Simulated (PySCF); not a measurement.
**Telling isomers of C₄H₉NO₂Si₂ apart by NMR**

PySCF 2.14.0 with density-fitted response routines calculation with σ from GIAO-PBE0/pcSseg-1 and geometry from GFN2-xTB; single conformer, in vacuum, averaged over atoms made equivalent by symmetry, fast rotation or ring inversion, non-relativistic.

δ = σ(ref) − σ, references computed at the same level: 1H (31.72 ppm) and 13C (186.93 ppm) vs TMS. Where no couplings were computed, multiplicities follow the n + 1 count of equivalent neighbours, and m marks all less simple cases (inequivalent or close neighbours, rings, F or P nearby). Shifts are as computed. Against solution values, carbons near 30 ppm lie about +3 ppm off and those near 130 ppm about +5 ppm. Of 1211 compounds with measured shifts, 218 miss one by over three times the rms of a fit or turn the order of signals round; such compounds aren't used in these exercises. OH and NH positions are gas-phase values without hydrogen bonding to other molecules.

(1) Tabulate the signals of `C=C[C@@H](O[SiH3])O[SiH2]C#N`, `[SiH3]OCc1cnoc1[SiH3]`, `O[Si@H](O[SiH3])n1cccc1` and their relative energies.

(2) What is the quickest way to tell [SiH3]OCc1cnoc1[SiH3] from O[Si@H](O[SiH3])n1cccc1?

(3) What is the quickest way to tell C=C[C@@H](O[SiH3])O[SiH2]C#N from [SiH3]OCc1cnoc1[SiH3]?

(4) What is the quickest way to tell C=C[C@@H](O[SiH3])O[SiH2]C#N from O[Si@H](O[SiH3])n1cccc1?

Answers

(1) 
```tsv
SMILES	carbon types	δC	δH	E rel. (kcal/mol)
C=C[C@@H](O[SiH3])O[SiH2]C#N	1×C 2×CH 1×CH2	146.3, 127.1, 124.6, 100.8	6.55 (m, 1H), 5.71 (m, 1H), 5.59 (m, 1H), 5.40 (d, 1H), 4.99 (d, 1H), 4.87 (s, 3H), 4.74 (d, 1H)	80.8
[SiH3]OCc1cnoc1[SiH3]	2×C 1×CH 1×CH2	171.1, 148.8, 136.5, 64.3	8.11 (s, 1H), 5.14 (s, 2H), 5.04 (s, 3H), 4.61 (s, 3H)	115.5
O[Si@H](O[SiH3])n1cccc1	4×CH	124.0, 117.5	6.86 (m, 2H), 6.63 (m, 2H), 5.24 (s, 3H), 5.13 (s, 1H), 2.50 (br s, 1H)	0.0
```

Energies are electronic energies at PBE0/pcSseg-1 on these geometries, without zero-point or thermal terms, each for the one conformer computed, which needn't be the lowest.

(2) Count the carbon signals: 4 against 2. The first has a substituted aromatic carbon next to the ring oxygen (C) at 171.1 ppm, the second an aromatic CH at 117.5 ppm. Their most deshielded carbons lie at 171.1 and 124.0 ppm. In the proton spectra the most deshielded non-exchanging signals are 8.11 (s, 1H) and 6.86 (m, 2H).

(3) Both give the same number of carbon signals, but DEPT or the intensities differ. The first has a terminal =CH2 carbon at 124.6 ppm, the second an sp3 CH2 bonded to O, on an aromatic ring at 64.3 ppm. Their most deshielded carbons lie at 146.3 and 171.1 ppm. In the proton spectra the most deshielded non-exchanging signals are 6.55 (m, 1H) and 8.11 (s, 1H).

(4) Count the carbon signals: 4 against 2. The first has a nitrile carbon (C) at 127.1 ppm, the second an aromatic CH next to a ring nitrogen at 124.0 ppm. Their most deshielded carbons lie at 146.3 and 124.0 ppm.

Timing: 3 timed runs behind this (PBE0/pcSseg-1 NMR shielding; inputs of 18 atoms) took 30 to 75 s of wall time each, on one thread of various Arm Neoverse and Intel Xeon processors. The hosts were shared, so the times are rough.
